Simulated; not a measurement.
The gradient vanishes at this geometry of SbFCl2 (point group Cs).

```xyz
4

Sb    -0.5824     0.0000     0.1160
F     -0.5684     0.0000     2.1195
Cl    -0.6029     0.0000    -2.3745
Cl     1.7537     0.0000     0.1390
```
Charge 0, spin multiplicity 1.

Problem. Minimum or saddle, according to PBE/def2-TZVP with def2 ECPs, restricted?

Solution. First-order saddle, 152i cm⁻¹. Modes (cm⁻¹): 152i, 104, 166, 284, 365, 504. The lowest imaginary mode moves mainly F2. Stepping along it and relaxing lowers the energy by 31.0 kcal/mol: the bonds are kept, in a shape that is pyramidal, angles summing to 292° (that point against this one: Cl–Sb 2.36 against 2.34/2.49 Å; F–Sb 1.93 against 2.00 Å; sorted bond angles differing by up to 83°), and the point group is then Cs (minimum).
